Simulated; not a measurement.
Values are calculated unless marked as measured or tabulated.
Isoelectronic series with 8 electrons, all held in the configuration [He] 2s2 2p4, which need not be the ground one along the series. Code: a radial shooting solver on a logarithmic mesh with Libxc functionals. Model: Dirac Kohn-Sham, LDA (Slater exchange, Perdew-Wang correlation), spin-unpolarised, spherical densities, point nucleus; open shells fill j = l - 1/2 first. Total energies (hartree) and orbital eigenvalues (hartree) (* marks an orbital that is empty in some or all of the ions):

\begin{tabular}{lrrrrrr}
ion & E (hartree) & 3p1/2* & 3s1/2* & 2p3/2 & 2p1/2 & 2s1/2 \\ \hline
Hg72+ & -11799.9795 & -328.2248 & -333.2603 & -703.2046 & -779.1035 & -794.3679 \\
Tl73+ & -12136.9154 & -338.1599 & -343.3027 & -722.5578 & -803.0068 & -818.6086 \\
Pb74+ & -12480.2882 & -348.2905 & -353.5430 & -742.1875 & -827.4167 & -843.3638 \\
Bi75+ & -12830.2243 & -358.6203 & -363.9848 & -762.0943 & -852.3448 & -868.6455 \\
Po76+ & -13186.8556 & -369.1530 & -374.6319 & -782.2793 & -877.8028 & -894.4658 \\
At77+ & -13550.3208 & -379.8927 & -385.4885 & -802.7430 & -903.8032 & -920.8375 \\
Rn78+ & -13920.7649 & -390.8433 & -396.5587 & -823.4862 & -930.3591 & -947.7743 \\
Fr79+ & -14298.3403 & -402.0092 & -407.8470 & -844.5099 & -957.4841 & -975.2902 \\
Ra80+ & -14683.2073 & -413.3951 & -419.3580 & -865.8149 & -985.1928 & -1003.400 \\
Ac81+ & -15075.5342 & -425.0055 & -431.0967 & -887.4018 & -1013.500 & -1032.120 \\
Th82+ & -15475.4980 & -436.8455 & -443.0681 & -909.2716 & -1042.423 & -1061.466 \\
Pa83+ & -15883.2855 & -448.9204 & -455.2777 & -931.4252 & -1071.977 & -1091.456 \\
U84+ & -16299.0934 & -461.2356 & -467.7311 & -953.8633 & -1102.180 & -1122.108 \\
Np85+ & -16723.1296 & -473.7970 & -480.4344 & -976.5869 & -1133.052 & -1153.442 \\
Pu86+ & -17155.6136 & -486.6107 & -493.3938 & -999.5968 & -1164.611 & -1185.478 \\
Am87+ & -17596.7778 & -499.6831 & -506.6160 & -1022.894 & -1196.880 & -1218.238 \\
Cm88+ & -18046.8683 & -513.0211 & -520.1080 & -1046.479 & -1229.880 & -1251.745 \\
Bk89+ & -18506.1463 & -526.6319 & -533.8773 & -1070.353 & -1263.634 & -1286.024 \\
\end{tabular}

Run times: 18 timed runs behind this took 0.04 s of wall time each, on one thread (processor not recorded).
